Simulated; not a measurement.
Reactions of C2H6AlNSi (`[AlH2][NH]C#C[SiH3]`).

Program: an electronic-structure code. Geometries: PBE0-D4/def2-TZVP. ΔE: electronic, gas phase. CCSD(T)/CBS adds triple-zeta CCSD(T) − MP2 to the extrapolated MP2 energy (def2 sets, frozen cores). This one scheme is used for every species. Double bonds are as drawn, so ΔE can hold a change between cis and trans. DFT in def2-TZVPP. Each species was taken in one conformer, which may not be the lowest. Close contacts that the SMILES don't draw, and that count in the energies: Al···F 1.99 Å in `[F][Al]([F])[S][AlH2]`; S···Al 2.54 Å in `[AlH2][O]CS`.

```tsv
reaction	HF/CBS(def2) (kJ/mol)	r2SCAN-D4 (kJ/mol)	CCSD(T)/CBS(def2) (kJ/mol)
`[AlH2][NH]C#C[SiH3]` + `O[SiH](O)[SiH3]` → `O[SiH]([SiH3])[O][AlH2]` + `NC#C[SiH3]`	-66	-52	-53
`[AlH2][NH]C#C[SiH3]` + CH₃OH → `COC#C[SiH3]` + `[NH2][AlH2]`	31	30	32
`[AlH2][NH]C#C[SiH3]` + SiH₄ → `[AlH2][SiH3]` + `NC#C[SiH3]`	117	106	110
`[AlH2][NH]C#C[SiH3]` + `[F][Al]([F])[SH]` → `[F][Al]([F])[S][AlH2]` + `NC#C[SiH3]`	-24	-44	-38
`[AlH2][NH]C#C[SiH3]` + `O/C=N/[SiH3]` → `[AlH2][O]/C=N\[SiH3]` + `NC#C[SiH3]`	-14	-7	-8
`[AlH2][NH]C#C[SiH3]` + H–F → `FC#C[SiH3]` + `[NH2][AlH2]`	87	91	97
`[AlH2][NH]C#C[SiH3]` + `OCS` → `[AlH2][O]CS` + `NC#C[SiH3]`	-43	-67	-54
```

Largest T1 diagnostic: 0.015, for `[AlH2][O]/C=N\[SiH3]`.

Wall-clock times of runs on species here: PBE0-D4/def2-TZVP vibrational analysis (16 runs), 1.2 s to 3.9 min each. They ran on 2 to 4 threads of various AMD EPYC, Arm Neoverse and Intel Xeon processors (where recorded), plus one NVIDIA H100 GPU for one of the runs. Some shared hosts and GPUs; development build.
